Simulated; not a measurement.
The gradient vanishes at this geometry of SiF3(OH).

```xyz
6

Si    -0.2735     0.0000    -0.2355
O      1.2634     0.0000     0.2852
H      1.4233     0.0000     1.2403
F     -0.5554     1.2764    -1.1353
F     -1.3023     0.0000     0.9806
F     -0.5554    -1.2764    -1.1353
```
Charge 0, spin multiplicity 1.

Problem. Minimum or saddle, according to PBE/def2-TZVP, restricted?

Solution. First-order saddle, 145i cm⁻¹. Modes (cm⁻¹): 145i, 249, 261, 352, 363, 373 (the lowest ones). The lowest imaginary mode moves mainly H3. Stepping along it and relaxing lowers the energy by 0.30 kcal/mol: the bonds are kept, in a shape that is tetrahedral (that point against this one: another conformation, F–Si–O–H torsions 60/61/180° against 0/121°), and the point group is then Cs (minimum).
